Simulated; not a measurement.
Consider the formal exchange of groups at the Si–C bond: `C=C(F)[SiH3]` + `OCO` → `OC(O)[SiH3]` + `C=CF`.

Computed with an electronic-structure code on PBE0-D4/def2-TZVP structures; ΔE is electronic, products minus reactants. CCSD(T)/CBS adds triple-zeta CCSD(T) − MP2 to the extrapolated MP2 energy (def2 sets, frozen cores). This one scheme is used for every species. DFT in def2-TZVPP. B3LYP here is the variant with VWN-RPA as its local correlation; programs differ in this. Each species was taken in one conformer, which may not be the lowest.

**Question.** Is it downhill or uphill in electronic energy at CCSD(T)/CBS, and by how much? (An estimate is asked.)

**Answer.** Computed: Uphill: ΔE = +0.25 eV.

**Question.** What do these levels give: B3LYP-D4, ωB97X-V, r2SCAN, B3LYP, MP2/def2-TZVPP, CCSD/def2-TZVPP, HF/def2-QZVPP, MP2/def2-QZVPP, SCS-MP2/def2-QZVPP, HF/CBS(def2), MP2/CBS(def2), CCSD/CBS(def2)? (Estimate.)

**Answer.** The calculation gave: B3LYP-D4 0.24, ωB97X-V 0.24, r2SCAN 0.24, B3LYP 0.25, MP2/def2-TZVPP 0.26, CCSD/def2-TZVPP 0.26, HF/def2-QZVPP 0.31, MP2/def2-QZVPP 0.26, SCS-MP2/def2-QZVPP 0.27, HF/CBS(def2) 0.31, MP2/CBS(def2) 0.27, CCSD/CBS(def2) 0.26 eV.

Largest T1 diagnostic among the species: 0.013.

In def2-TZVPP, CCSD(T) changes the Hartree–Fock value by −0.06 eV (the triples alone add −0.01 eV) and MP2 changes it by −0.05 eV.

Wall times of runs on species here (6 to 10 atoms): PBE0-D4/def2-TZVPP single point (4 runs), 1 to 3.7 s each; PBE0-D4/def2-TZVP vibrational analysis (3 runs), 30 s to 2.6 min each. They ran on 2 threads of various AMD EPYC and Arm Neoverse processors (where recorded). Some hosts were shared, so the times are rough. The program was a development build.
